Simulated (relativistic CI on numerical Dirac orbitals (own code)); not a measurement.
# K³⁺ to Fr³⁺: a trend down a group

Computed by Dirac-Coulomb-Breit CI, orbitals from a KLI potential per configuration, model QED (radiative potential, 1s self-energy scaled to tabulated hydrogen-like ionisation energies), unscaled Slater integrals (own radial code, finite nucleus).

Each species is treated in one configuration, given outside its closed core. Radial values are for the open shell of highest l, unscaled and averaged over j; ζ includes the Breit term. Labels give the leading LS character, summed over repeated terms.

```csv
Ion,Configuration,Its lowest level,LS weight (%),Next level,E (cm⁻¹),g_J,g√(J(J+1)),⟨r⟩ (bohr),⟨r²⟩ (bohr²)
K³⁺,3p4,3P_2,100,3P_1,1677.9,1.499,3.67,1.301,1.967
Rb³⁺,4p4,3P_2,96,3P_1,6157.5,1.482,3.63,1.584,2.858
Cs³⁺,5p4,?,?,?,?,?,?,?,?
Fr³⁺,6p4,3P_2,77,3P_0,14304,1.385,3.39,2.084,4.865
```

Task: Fill in the row of Cs³⁺.

Result: Its lowest level 3P_2; LS weight (%) 89; Next level 3P_0; E (cm⁻¹) 10741; g_J 1.447; g√(J(J+1)) 3.54; ⟨r⟩ (bohr) 1.933; ⟨r²⟩ (bohr²) 4.203.

With one configuration, terms of near-neutral atoms and ions can be 10 to 25 % off, and close levels can change places.

Cost: 4 timed runs behind this took 0.08 to 0.22 s of wall time each, on one thread (processor not recorded).
